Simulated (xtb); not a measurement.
HSe, charge -1, singlet, from a rough starting geometry (a state made from the parent by changing its charge); GFN2-xTB in xtb.

The xtb input:
```
$ xtb mol.xyz --gfn 2 --chrg -1 --opt vtight --json

# file mol.xyz
2

Se     0.09357663     0.02722971    -0.64861620
H     -0.06060070     0.04944690     0.70387467
```

The log (banner, timings and long lists left out):

```
   ID    Z sym.   atoms
    1   34 Se     1
    2    1 H      2

           -------------------------------------------------
          |                Calculation Setup                |
           -------------------------------------------------

           -------------------------------------------------
          |                 G F N 2 - x T B                 |
           -------------------------------------------------

          ...................................................
          :                      SETUP                      :
          :.................................................:
          :  # basis functions                  11          :
          :  # atomic orbitals                  10          :
          :  # shells                            4          :
          :  # electrons                         8          :
          :  max. iterations                   250          :
          :  Hamiltonian                  GFN2-xTB          :
          :  restarted?                      false          :
          :  GBSA solvation                  false          :
          :  PC potential                    false          :
          :  electronic temp.          300.0000000     K    :
          :  accuracy                    1.0000000          :
          :  -> integral cutoff          0.2500000E+02      :
          :  -> integral neglect         0.1000000E-07      :
          :  -> SCF convergence          0.1000000E-05 Eh   :
          :  -> wf. convergence          0.1000000E-03 e    :
          :  Broyden damping             0.4000000          :
          :  net charge                         -1          :
          :  unpaired electrons                  0          :
          ...................................................

 iter      E             dE          RMSdq      gap      omega  full diag
   1     -3.9503043 -0.395030E+01  0.920E+00    6.33       0.0  T
   2     -3.9508113 -0.506916E-03  0.522E+00    6.40       1.0  T
   3     -3.9511083 -0.297048E-03  0.628E-01    6.68       1.0  T
   4     -3.9511091 -0.784758E-06  0.520E-01    6.69       1.0  T
   5     -3.9511120 -0.293311E-05  0.346E-02    6.76       2.0  T
   6     -3.9511120 -0.266522E-07  0.116E-02    6.76       6.1  T
   7     -3.9511120 -0.318154E-08  0.217E-03    6.76      32.6  T
   8     -3.9511120 -0.161425E-09  0.128E-03    6.76      55.4  T
   9     -3.9511120 -0.260356E-10  0.154E-04    6.76     458.8  T
[...]
         :: total energy              -3.938119608380 Eh    ::
 * total energy  :    -3.9381196 Eh     change        0.1332268E-14 Eh
 * total energy  :    -3.9381875 Eh     change       -0.6786961E-04 Eh
 * total energy  :    -3.9381962 Eh     change       -0.8720473E-05 Eh
 * total energy  :    -3.9381962 Eh     change       -0.1626525E-07 Eh
   *** GEOMETRY OPTIMIZATION CONVERGED AFTER 4 ITERATIONS ***
         :: total energy              -3.938196214729 Eh    ::
[...]
         4        2.0000           -0.2056736              -5.5967 (HOMO)
         5                          0.0376083               1.0234 (LUMO)
         6                          0.1948368               5.3018
         7                          0.1948368               5.3018
         8                          0.2160589               5.8793
         9                          0.2160589               5.8793
        10                          1.0074993              27.4155
      -------------------------------------------------------------
                  HL-Gap            0.2432819 Eh            6.6200 eV
             Fermi-level           -0.0840327 Eh           -2.2866 eV

     #   Z          covCN         q      C6AA      α(0)
     1  34 Se       0.929    -1.273   272.737    28.942
     2   1 H        0.929     0.273     0.793     1.393

 Mol. C6AA /au·bohr⁶  :        302.821890
 Mol. C8AA /au·bohr⁸  :      20274.475963
 Mol. α(0) /au        :         30.335381

Wiberg/Mayer (AO) data.
largest (>0.10) Wiberg bond orders for each atom

 ---------------------------------------------------------------------------
     #   Z sym  total        # sym  WBO       # sym  WBO       # sym  WBO
 ---------------------------------------------------------------------------
     1  34 Se   0.925 --     2 H    0.925
     2   1 H    0.925 --     1 Se   0.925
 ---------------------------------------------------------------------------

Topologies differ in total number of bonds
Writing topology from bond orders to xtbtopo.mol

molecular dipole:
                 x           y           z       tot (Debye)
 q only:       -0.259      -0.040       1.943
   full:       -0.263      -0.039       1.979       5.075
molecular quadrupole (traceless):
                xx          xy          yy          xz          yz          zz
 q only:        0.694      -0.022       0.747       0.358       0.173      -1.441
  q+dip:        0.559      -0.023       0.608       0.313       0.183      -1.167
   full:        0.124      -0.026       0.156       0.160       0.205      -0.280

optimized geometry written to: xtbopt.xyz

           -------------------------------------------------
          | TOTAL ENERGY               -3.938196214729 Eh   |
          | GRADIENT NORM               0.000066351921 Eh/α |
          | HOMO-LUMO GAP               6.620038235056 eV   |
           -------------------------------------------------

normal termination of xtb
```
